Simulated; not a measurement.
All-electron atom: Md93+ in [He] 2s2 2p4 (the NIST ground configuration). Method: non-relativistic Kohn-Sham, LDA (Slater exchange, Perdew-Wang correlation), spin-unpolarised, spherical densities, point nucleus; relativity is left out, which matters for an element this heavy; computed with a radial shooting solver on a logarithmic mesh with Libxc functionals.

Radial electron density D(r) = 4 pi r^2 rho(r):

r (bohr)  D(r) (e/bohr)
0.001417          13.76
0.001717          19.02
0.002081          25.94
0.002521          34.84
0.003055          45.92
0.003701          59.17
0.004485          74.17
0.005434          89.95
0.006584          104.8
0.007978          116.6
0.009666          122.8
0.01162           121.8
0.01408           113.8
0.01706           101.6
0.02067           90.71
0.02504           87.01
0.03035           92.94
0.03677           104.1
0.04455           110.4
0.05398           101.8
0.06541           77.32
0.07862           47.33
0.09526           21.35
0.1154            6.804
0.1399            1.429
0.1695           0.1816
0.2053          0.01259

D(r) has 2 maxima, at r = 0.0103, 0.0446 bohr, and minima at 0.0245 bohr, inside which lie 2.22 electrons.

Timing: the calculation behind this needed 0.03 s on one thread (processor not recorded).
